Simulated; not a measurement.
Computed with an electronic-structure code on PBE0-D4/def2-TZVP structures; ΔE is electronic, products minus reactants. CCSD(T)/CBS is the MP2 limit (def2-TZVPP, def2-QZVPP) plus CCSD(T) − MP2 in def2-TZVPP, frozen cores. Functionals use def2-TZVPP. B3LYP here is the variant with VWN-RPA as its local correlation; programs differ in this. For Ga outer-core shells are correlated without core-valence functions, which leaves a few kJ/mol of doubt a bond. Scalar relativity is left out up to krypton. Each species was taken in one conformer, which may not be the lowest.

Consider the formal exchange of groups at a C–C bond: `CC(C)(C)[CH2][Ga]([F])[F]` + `CC(C)C=O` → `CC(C)C(=O)C(C)(C)C` + `[CH3][Ga]([F])[F]`.

`CC(C)(C)[CH2][Ga]([F])[F]`:

```xyz
19

C    -1.487    1.179    0.369
C    -0.407    0.173   -0.030
C    -0.091    0.331   -1.515
C    -0.908   -1.243    0.239
C     0.846    0.455    0.805
Ga    2.362   -0.715    0.442
F     3.921   -0.568    1.222
F     2.393   -2.055   -0.688
H    -2.403    1.012   -0.204
H    -1.734    1.090    1.431
H    -1.157    2.205    0.185
H     0.647   -0.406   -1.846
H     0.296    1.331   -1.731
H    -0.990    0.186   -2.120
H    -0.174   -1.992   -0.074
H    -1.120   -1.390    1.302
H    -1.830   -1.438   -0.313
H     1.202    1.479    0.649
H     0.635    0.366    1.876
```

`CC(C)C=O`:

```xyz
13

C    -1.364   -0.279   -0.086
C     0.050    0.056    0.384
C     1.099   -0.890   -0.165
C     0.349    1.495    0.060
O     1.301    1.885   -0.558
H    -1.653   -1.276    0.251
H    -2.098    0.432    0.302
H    -1.421   -0.263   -1.178
H     0.049    0.013    1.485
H     1.116   -0.852   -1.257
H     2.096   -0.621    0.185
H     0.886   -1.917    0.139
H    -0.410    2.217    0.440
```

`CC(C)C(=O)C(C)(C)C`:

```xyz
25

C    -0.941   -2.377    0.005
C    -0.065   -1.287    0.613
C     1.148   -1.885    1.318
C     0.409   -0.354   -0.495
O     1.091   -0.791   -1.390
C     0.006    1.118   -0.443
C     0.553    1.734    0.848
C    -1.522    1.216   -0.457
C     0.579    1.851   -1.646
H    -1.835   -1.961   -0.468
H    -0.381   -2.926   -0.754
H    -1.263   -3.080    0.776
H    -0.655   -0.724    1.340
H     0.830   -2.589    2.090
H     1.760   -1.115    1.793
H     1.773   -2.418    0.598
H     1.644    1.674    0.882
H     0.275    2.791    0.894
H     0.155    1.248    1.741
H    -1.937    0.780   -1.369
H    -1.978    0.715    0.400
H    -1.821    2.266   -0.423
H     0.292    2.905   -1.611
H     1.668    1.787   -1.664
H     0.213    1.421   -2.580
```

`[CH3][Ga]([F])[F]`:

Cartesian coordinates in Å:
```
C -0.512 0.112 0.799
Ga 0.527 -0.103 -0.819
F -0.151 -0.386 -2.405
F 2.271 -0.050 -0.897
H 0.046 0.698 1.528
H -1.459 0.601 0.571
H -0.722 -0.872 1.224
```

```
             level  ΔE (kJ/mol)  difference from CCSD(T)/CBS
            PBE-D4        -23.4                          1.7
         r2SCAN-D4        -27.5                         -2.4
           PBE0-D4        -25.5                         -0.4
          B3LYP-D4        -24.8                          0.3
           ωB97X-V        -28.1                         -3.0
           ωB97M-V        -27.8                         -2.7
            B2PLYP        -24.0                          1.1
               PBE        -20.5                          4.6
            r2SCAN        -25.7                         -0.6
              PBE0        -22.7                          2.4
             B3LYP        -21.4                          3.7
     HF/def2-TZVPP        -24.2                          0.9
    MP2/def2-TZVPP        -27.3                         -2.2
SCS-MP2/def2-TZVPP        -24.9                          0.2
   CCSD/def2-TZVPP        -24.7                          0.4
CCSD(T)/def2-TZVPP        -26.0                         -0.9
     HF/def2-QZVPP        -25.0                          0.1
    MP2/def2-QZVPP        -27.0                         -1.9
SCS-MP2/def2-QZVPP        -24.9                          0.2
      HF/CBS(def2)        -25.1                          0.0
     MP2/CBS(def2)        -26.3                         -1.2
    CCSD/CBS(def2)        -23.7                          1.4
       CCSD(T)/CBS        -25.1                            0
```

Largest T1 diagnostic among the species: 0.014.

The D4 term adds −3.4 kJ/mol with B3LYP and −2.8 kJ/mol with PBE0; it sums over pairs of atoms, weighted by their polarisabilities, and B3LYP, whose exchange is more repulsive, gets the larger term.

CCSD(T)/CBS has its own doubt, a few kJ/mol and more with outer-core shells, so smaller differences from it don't rank the levels.

Wall-clock times of runs on species here (7 to 25 atoms): PBE0-D4/def2-TZVPP single point (4 runs), 2.1 to 8.5 s each on 4 threads, plus one NVIDIA H100 GPU for 2 of the runs; r2SCAN-D4/def2-TZVPP single point (4 runs), 3.3 to 11 s each on 4 threads, plus one NVIDIA H100 GPU for 2 of the runs; B97M-V/def2-TZVPP single point (3 runs), 5.5 to 8.5 s each on 4 threads, plus one NVIDIA H100 GPU for one of the runs; wB97M-V/def2-TZVPP single point (4 runs), 7.5 to 11 s each on 4 threads, plus one NVIDIA H100 GPU for 2 of the runs; PBE0-D4/def2-TZVP relaxation (4 runs), 21 to 33 s each on 4 threads, plus one NVIDIA H100 GPU for 2 of the runs; PBE0-D4/def2-TZVP vibrational analysis (2 runs), 89 s to 2.2 min each on 4 threads. They ran on AMD EPYC 7R13 or Intel Xeon Platinum 8375C (where recorded). Some hosts and some GPUs were shared, so the times are rough. The program was a development build.
